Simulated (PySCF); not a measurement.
Ionisation energy of No⁸⁷⁺ by level of theory

No⁸⁷⁺ [Ne] 3s2 3p3 (4S) → No⁸⁸⁺ [Ne] 3s2 3p2 (3P), as a difference of total energies. All numbers are calculated (PySCF 2.14, scalar relativity by spin-free X2C-1e, in an even-tempered Gaussian basis (16 s from 35 bohr⁻², ratio 2.5; 13 p from 45 bohr⁻², ratio 2.5; 4 d from 170 bohr⁻², ratio 2.7; 4 f from 250 bohr⁻², ratio 2.7)). Correlated levels: outer shells: 1s2 frozen; virtual orbitals above 40 to 60 times the deepest correlated orbital energy dropped. The calculations carry no spin-orbit coupling.

| method | ionisation energy (eV) |
| --- | --- |
| UHF | 13516.7 |
| LDA | 13514.1 |
| PBE | 13516.5 |
| PBE0 | 13517.0 |
| r2SCAN | 13519.3 |
| BHandHLYP | 13517.7 |
| MN15 | 13523.9 |
| MP2 (outer shells) | 13517.6 |
| SCS-MP2 (outer shells) | 13517.3 |

Spin-orbit coupling is strong in these open shells (close to jj coupling). The scalar numbers leave it out and a first-order estimate fails, so it can dominate the gap to the real levels.

The ground level that NIST lists for one species does not belong to the high-spin term computed here, so part of any gap is the choice of state.

Breit and QED terms and the two-electron picture change are absent.

For comparison: 12980 ± 250 eV (theoretical estimate listed by NIST; NIST Atomic Spectra Database, ionization energies).
